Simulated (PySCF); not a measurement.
## PSb3SSSe nortricyclane: computed shieldings and shifts

PSb3SSSe nortricyclane, PS2Sb3Se, point group Cs.

Geometry (Å), atoms numbered from 1 in this order:
```xyz
7

P    -0.8400   -0.5421    1.4756
S    -1.7605    1.0731    0.5115
Sb   -0.4637    1.5819   -1.5124
Sb    0.4716   -1.0853   -1.9230
S    -0.6770   -2.0454    0.0243
Sb    2.0835    0.7882   -0.4914
Se    1.2780    0.1277    1.8467
```

GIAO calculations in PySCF 2.14 on the PBE0-D3(BJ)/def2-SVP structure: isolated species, scalar relativity only through the core potential, equivalent atoms averaged; basis pcSseg-1 (def2-TZVP on Sb).

Task: Give the isotropic shieldings (ppm) with PBE0, wB97X-D.

Result: 
```
             atoms                   environment   PBE0  wB97X-D
               Se7      selenium bonded to P, Sb   1010     1088
             S2/S5        sulfur bonded to P, Sb    251      295
                P1  phosphorus bonded to 2 S, Se  131.4    127.2
HOMO–LUMO gap (eV)                             –   4.13     7.26
```

Task: And the chemical shifts, against references computed in the same way?

Result: 
```
atoms  nucleus, reference   PBE0  wB97X-D
  Se7    $^{77}$Se, Me2Se    759      675
S2/S5       $^{33}$S, CS2    245      199
   P1     $^{31}$P, H3PO4  178.8    179.9
```

Task: Which part of the shielding of Se7 depends on the functional?

Result: Diamagnetic: PBE0 3000, wB97X-D 3001 ppm; paramagnetic: PBE0 -1990, wB97X-D -1912 ppm. The diamagnetic part, set mainly by inner electrons, hardly moves; the paramagnetic part goes with low-lying magnetically allowed excitations and carries the spread.

Sb is described by an effective core potential, so it has no shielding of its own here; spin–orbit effects on the atoms bonded to it, which can be large, are absent, and the values of these neighbours are rough. Relativistic effects, spin–orbit coupling among them, are left out; they matter for Se and for the light atoms bonded to it. Experimental scales use liquid or dissolved standards, which lie at an offset from isolated H3PO4.

Wall times with 7 atoms in the input: PBE0/pcSseg-1 Sb:def2-TZVP NMR shielding, 1.8 min; wB97X-D/pcSseg-1 Sb:def2-TZVP NMR shielding, 2 min. They ran on one thread of Arm Neoverse V1. The times give a sense of scale, and aren't a controlled comparison. The hosts were shared with other jobs.
